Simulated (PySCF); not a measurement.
## How the electrostatic solvation energy scales with the dielectric constant

System: chloro(isopropyl)silane, C$_{3}$H$_{9}$ClSi (SMILES CC(C)[SiH2]Cl), singlet, at a GFN2-xTB geometry. Level: HF/6-31G (PySCF). Sums are taken with unrounded values, so a last digit can differ.

IEF-PCM at a fixed geometry gives E(solvent) - E(gas) = -2.71 kcal/mol in tetrahydrofuran (ε = 7.4257). Other solvents: chloroform (ε = 4.7113), toluene (ε = 2.3741), n-hexane (ε = 1.8819).

**Question.** Estimate the other solvents by scaling with f(ε) = (ε - 1)/(2ε + 1) (Onsager, for a dipole).

**Answer.** f = 0.4054 for tetrahydrofuran; each estimate is -2.71 × f(ε)/0.4054.
| solvent | f(ε) | estimate (kcal/mol) | IEF-PCM run (kcal/mol) |
|---|---|---|---|
| chloroform | 0.3561 | -2.38 | -2.38 |
| toluene | 0.2390 | -1.60 | -1.59 |
| n-hexane | 0.1851 | -1.24 | -1.23 |
The scaling leaves out higher multipoles, the cavity's shape and the solute's polarisation. Cavity and dispersion terms are in neither column.
